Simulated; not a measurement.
Trial structure: Zn(OH) (intended: SMILES [OH][Zn]), bond O2-H3 stretched by 0.5 A.

```xyz
3

Zn    -0.9480    -0.9024    -0.8116
O      0.3802    -0.2574     0.2681
H      0.5677     1.1599     0.5436
```
Charge 0, spin multiplicity 2.

Calculation: frozen-core MP2/def2-TZVP, unrestricted as run.

After 9 energy evaluations the energy has fallen by 76.4 kcal/mol and the intended bonds are there. Against the start: Newly counted as bonds: O2–H3 (1.46 → 0.96 Å). The end point (Cs): minimum.

Final geometry:
```xyz
3

Zn    -0.8626    -0.7776    -0.7345
O      0.4278    -0.0911     0.3201
H      0.4347     0.8688     0.4144
```

At the end point <S²> of the reference = 0.75. Frozen core orbitals: 6, fewer than the noble-gas cores hold. The multiplicity was held at 2; other spin states were not compared, and one may lie lower. Bonds are judged by distance (1.2 times the sum of covalent radii, 1.32 for bridging hydrogen, 1.5 where pieces are held stiffly; atoms across a flat four-ring of two O, N, S or halogen bridges, and doubly bridged s-block atoms, are not joined).
